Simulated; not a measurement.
A set of 12 reactions (isomerisation), with CCSD(T)/CBS values in kJ/mol:

| reaction | ΔE |
| --- | --- |
| `CNB(C)N` → `BNCCN` | 182.2 |
| `C[SiH2]C(=N)N` → `NC/N=C/[SiH3]` | 120.2 |
| `OB([SiH3])CF` → `BC[SiH](O)F` | -245.4 |
| `CSC(F)[SiH3]` → `C[SiH2]C(F)S` | -47.8 |
| `ClC1BCC1` → `C[C@@H]1B[C@H]1Cl` | 63.4 |
| `NC1=CC1` → `CC1=CN1` | 81.8 |
| `CB/C=C/[SiH3]` → `BC(=C)[SiH2]C` | 2.1 |
| `OCB(F)[SiH2]Cl` → `FCB(Cl)O[SiH3]` | -110.0 |
| `NC1=CC1` → `[C-]#[N+]CC` | -131.4 |
| `C[SiH2]C(=N)N` → `NC(N)=C[SiH3]` | 30.5 |
| `ClC1=CC[SiH2]1` → `[SiH3]C1=C(Cl)C1` | 144.8 |
| `CC1=CN=CC1` → `Cc1ccc[nH]1` | -69.5 |

Isolated molecules relaxed with PBE0-D4/def2-TZVP; ΔE leaves out vibrations. CBS: MP2 limit from def2 TZ/QZ plus the TZ coupled-cluster correction, frozen cores. Double bonds are as drawn, so ΔE can hold a change between cis and trans. Functionals use def2-TZVPP. B3LYP here is the variant with VWN-RPA as its local correlation; programs differ in this. Each species was taken in one conformer, which may not be the lowest. Close contacts that the SMILES don't draw, and that count in the energies: B···Cl 2.26 Å in `ClC1BCC1`.

Give the mean, mean absolute and largest difference (level minus CCSD(T)/CBS, kJ/mol) for: PBE-D4, r2SCAN-D4, B3LYP-D4, B2PLYP, PBE0, HF/def2-TZVPP, MP2/def2-TZVPP, CCSD/def2-TZVPP, CCSD(T)/def2-TZVPP, HF/def2-QZVPP, SCS-MP2/def2-QZVPP, HF/CBS(def2), MP2/CBS(def2), CCSD/CBS(def2). (Best estimate.)

Computed: 
```tsv
level	mean	mean absolute	largest
PBE-D4	8.6	12.6	40.1
r2SCAN-D4	4.1	9.0	25.6
B3LYP-D4	1.3	6.6	17.9
B2PLYP	-0.5	4.6	-9.6
PBE0	6.7	10.9	34.1
HF/def2-TZVPP	-7.1	12.0	-46.1
MP2/def2-TZVPP	-2.0	5.9	-14.9
CCSD/def2-TZVPP	-1.2	3.7	-12.0
CCSD(T)/def2-TZVPP	-0.4	3.2	-8.4
HF/def2-QZVPP	-7.6	12.3	-45.2
SCS-MP2/def2-QZVPP	-3.4	4.2	-11.5
HF/CBS(def2)	-7.6	12.3	-45.1
MP2/CBS(def2)	-1.6	7.5	-21.4
CCSD/CBS(def2)	-0.8	1.8	-4.3
```

The largest T1 diagnostic in the set is 0.013, for `OB([SiH3])CF` (customary mark 0.02).

CCSD(T)/CBS is a level of theory with its own doubt, and the functionals carry their triple-zeta basis error, so these figures describe this set and don't rank the functionals.

Wall times of runs on species here (9 to 14 atoms): PBE-D4/def2-TZVPP single point (22 runs), 1.3 to 11 s each; PBE0-D4/def2-TZVPP single point (22 runs), 1.4 to 11 s each; B3LYP-D4/def2-TZVPP single point (22 runs), 1.8 to 15 s each; MP2/def2-QZVPP single point (22 runs), 9.5 to 55 s each; PBE0-D4/def2-TZVP vibrational analysis (9 runs), 50 s to 5.9 min each; CCSD(T)/def2-TZVPP single point (22 runs), 30 s to 5.4 min each. They ran on 2 to 4 threads of various Arm Neoverse and Intel Xeon processors (where recorded). Some hosts were shared with other jobs. The program was a development build.
